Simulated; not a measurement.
Ac, configuration [Rn] 7s2 7d1 (not the ground configuration). Calculated with a radial shooting solver on a logarithmic mesh with Libxc functionals: scalar-relativistic Kohn-Sham, SCAN, spin-polarised, spherical densities, finite nucleus; open shells are filled with parallel spins first (spin-orbit coupling, left out, can overturn this in heavy ions); meta-GGA in the generalised Kohn-Sham scheme; Fermi nuclear charge, rms radius 5.6697 fm.

Normalised radial functions P(r) = r R(r), r in bohr:

r        6p down  7s down
0.00391   0.0156   0.0435
0.00663   0.0344   0.0446
0.01133   0.0709   0.0275
0.01921   0.1229  -0.0161
0.03257   0.1496  -0.0645
0.05523   0.0475  -0.0384
0.09365  -0.1755   0.0788
0.1588   -0.0871   0.0299
0.2692    0.2922  -0.1350
0.4565   -0.1483   0.1263
0.774    -0.3395   0.0449
1.312     0.6275  -0.3069
2.225     0.7135   0.2163
3.803     0.1685   0.5842
6.448     0.0088   0.2252
10.93     0.0001   0.0144
18.54     0.0000   0.0002
31.43     0.0000   0.0000

6p down: eigenvalue -25.031 eV, 4 radial nodes at r = 0.0622, 0.177, 0.411, 0.952 bohr, <r> = 1.96 bohr, 90 % of the charge inside 2.83 bohr. 7s down: eigenvalue -6.839 eV, 6 radial nodes at r = 0.0163, 0.0666, 0.171, 0.377, 0.813, 1.90 bohr, <r> = 3.99 bohr, 90 % of the charge inside 5.72 bohr.

The calculation behind this took 0.71 s (wall time) on one thread (processor not recorded).
